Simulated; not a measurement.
Ideal-gas functions of C2H5AlO, SMILES `C=C[O][AlH2]` at 298.15 K and 1 bar, from a frequency run at PBE0-D4/def2-TZVP.

Molar mass 72.04 g/mol, point group Cs (symmetry number 1), electronic degeneracy 1, moments of inertia 11.787, 184.419, 196.206 u Å². Harmonic wavenumbers (cm⁻¹, unscaled): 73, 122, 194, 437, 547, 608, 717, 741, 779, 873, 990, 1046, 1248, 1352, 1428, 1715, 1944, 1979, 3117, 3179, 3276.

Use S(trans) = R[1.5 ln M + 2.5 ln T − 1.1517]; rotational temperatures θ = 24.2544 K / I; S(rot) = R[ln(√π/σ · √(T³/θAθBθC)) + 1.5]; for each mode x = 1.438777 ν̃/T, S = R[x/(eˣ − 1) − ln(1 − e⁻ˣ)] and H = RT x/(eˣ − 1); 1 cm⁻¹ = 0.0119627 kJ/mol; R = 8.31446 J/(mol·K).

Question: By hand: the entropy, in J/(mol·K).

Answer: Translation 162.2. Rotation: θ = 2.0577, 0.1315, 0.1236 K, giving 102.4. Vibration, mode by mode: 17.03, 12.84, 9.16, 3.50, 2.30, 1.82, 1.20, 1.09, 0.94, 0.65, 0.41, 0.32, 0.14, 0.09, 0.07, 0.02, 0.01, 0.01, 0.00, 0.00, 0.00, in all 51.6. Electronic 0.0. Sum 316.2 J/(mol·K).

Question: By hand: H − E and G − E in kJ/mol, counted from the electronic energy.

Answer: Zero-point energy ½ × 26365 × 0.0119627 = 157.7; thermal vibration 8.2; translation, rotation and pV give 4 RT = 9.9. H − E = 175.8 kJ/mol, and G − E = 175.8 − 298.15 × 316.2/1000 = 81.5 kJ/mol.

Vibration gives 16 % of the entropy, 29.9 J/(mol·K) of it from the modes under 150 cm⁻¹: soft modes count most, and the harmonic formula is weakest for them. The sum counts one conformer and one mirror image; others add a mixing term.

Wall-clock times of runs on this molecule (9 atoms): PBE0-D4/def2-TZVP relaxation, 37 s; PBE0-D4/def2-TZVP vibrational analysis, 2.1 min. They ran on 2 threads of Arm Neoverse V1. The hosts were shared, so the times are rough. The program was a development build.
